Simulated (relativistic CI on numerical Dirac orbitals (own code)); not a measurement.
Og LXXXIII: sensitivity of the levels to the model

Base calculation: Dirac-Coulomb-Breit CI, orbitals from a KLI potential per configuration, a model potential for QED, unscaled Slater integrals.

CI space (outside the closed core [Ar] 3d10): 4s²4p⁶, 4s²4p⁵4d, 4s²4p⁵4f, 4s4p⁶4d, 4s4p⁶4f, 4s²4p⁵5s, 4p⁶4d², 4p⁵4d³, 4p⁵4d²4f, 4p⁵4d²5s, 4p⁶4f², 4p⁵4d4f², 4p⁵4f³, 4p⁵4f²5s. Double excitations out of closed p, d and f shells are left out; levels of such configurations are missing from the list, as are those of other unlisted configurations, and high levels can miss mixing partners.

Variants: (1) configuration mixing switched off; (2) non-relativistic limit. Shifts of the energy above 4s²4p⁶ ¹S0, in eV, for the lowest level and the first level of each name with at least 55 % of one term (blank where a level changes its place among those of its configuration and J or its character, or is not in the variant):

```
        Level     Base   Δ(1)      Δ(2)
   4s²4p⁶ ¹S0     0.00   0.00      0.00
4s²4p⁵4d ³P°0   316.18  -0.04    -35.27
4s²4p⁵4d ³P°1   328.67  -0.04    -47.76
4s²4p⁵4d ³F°4   537.04  +0.19   -249.16
4s²4p⁵4d ³D°3   552.03  -0.02   -249.50
4s²4p⁵4d ¹P°1   586.27   0.00          
 4s²4p⁵4f ³D1   911.28  +0.70   -253.73
 4s²4p⁵4f ³G5   985.86  -0.01   -326.86
 4s²4p⁵4f ³F4   999.09  -0.01          
 4s²4p⁵4f ¹D2   999.30  +0.18          
4s²4p⁵4d ³F°2  1612.09  +0.47          
  4s4p⁶4d ³D1  1869.60  -0.64  -1385.65
  4s4p⁶4d ³D2  1877.20  +0.15  -1393.25
  4s4p⁶4d ³D3  2081.25  +1.92  -1597.31
  4s4p⁶4d ¹D2  2096.81  +0.61  -1591.34
4s²4p⁵5s ³P°2  2128.49   0.00          
4s²4p⁵5s ¹P°1  2133.51  -0.05          
 4s²4p⁵4f ³G3  2204.56  -0.07          
 4s4p⁶4f ³F°2  2461.56  -0.48  -1602.27
 4s4p⁶4f ³F°3  2465.77  -0.16  -1606.47
 4s4p⁶4f ³F°4  2530.56  -0.11  -1671.26
 4s4p⁶4f ¹F°3  2538.74  -0.18  -1671.79
```

At this charge energies of transitions that change n are usually good to better than 1 %, and those within a shell (Δn = 0) to a few per cent.

Ionisation energy from the two ground configurations alone: base 7260.86 eV.

LS names give the leading component of a level, which can be under half, so a name can repeat, a term be missing and a line seem to break the LS rules.

Cost: 3 timed runs behind this took 1.1 to 2.1 s of wall time each, on one thread of Intel Xeon Platinum 8375C (Ice Lake). The hosts were shared with other jobs, which can slow a run.
